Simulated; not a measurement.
# Worked example: the step energy

An elementary step of CH$_{5}$ClFSi (charge -1), closed shell ([CH₅FSi ([F][CH2][SiH3]) + Cl]⁻ → [CH₅ClFSi ([F][SiH3][CH2][Cl])]⁻; F–C broken or loosened, F–Si, C–Cl formed or tightened). “Start” and “end” are the PBE0-D4/def2-TZVPD structures reached by relaxing down either side of its saddle point, with the molecules still in contact.

Basis: def2-TZVPPD and def2-QZVPPD; cores frozen in the correlated methods.

Energies in eV:

| quantity | end | start |
| --- | --- | --- |
| Hartree–Fock, triple zeta (X = 3) | -24184.76486 | -24184.91450 |
| Hartree–Fock, quadruple zeta (X = 4) | -24185.50981 | -24185.64166 |
| MP2 correlation, X = 3 | -21.45469 | -21.11066 |
| MP2 correlation, X = 4 | -23.17434 | -22.83003 |
| CCSD(T) correlation, X = 3 | -23.53928 | -23.25381 |

Q: Work out the step energy at the basis limit: extrapolate Hartree–Fock as E(X) = E∞ + A exp(−7.88 √X) and the MP2 correlation as E(X) = E∞ + B X^−2.97 (the exponents that Neese and Valeev fitted for def2-TZVPP and QZVPP, reused here for the diffuse sets), then add CCSD(T) − MP2 in triple zeta.

A: Each step is linear, so take the differences first (end − start): Hartree–Fock 0.14964 (X = 3) and 0.13185 (X = 4); MP2 correlation -0.34403 and -0.34431; CCSD(T) correlation -0.28547.
Two points give E∞ = E(4) + w [E(4) − E(3)], with w = 1/(exp(7.88 (2 − √3)) − 1) = 0.1377 for Hartree–Fock and w = 1/((4/3)^2.97 − 1) = 0.7407 for the correlation.
Hartree–Fock: 0.13185 + 0.1377 × (-0.01779) = 0.1294 eV.
MP2 correlation: -0.34431 + 0.7407 × (-0.00028) = -0.3445 eV.
CCSD(T) − MP2: -0.28547 − (-0.34403) = 0.0586 eV.
Sum: 0.1294 + (-0.3445) + 0.0586 = -0.1565 eV, or -3.61 kcal/mol. Plain CCSD(T) in triple zeta gives -0.1358 eV, so the larger basis shifts the result by -0.0207 eV.

The T1 diagnostic stays at or below 0.018.

Labels in which every atom is bracketed show which atoms are joined, not bond orders.

For scale, one of the runs: CCSD(T)/def2-TZVPPD, 261 basis functions, launched by `dft run in.yaml --threads 4 --pin off --events-out ev --progress --plain --max-ram 9574MiB`. Time: 2.9 min of wall clock on 4 CPU threads of an Intel Xeon; the host was shared. Peak host memory: 6 GiB.
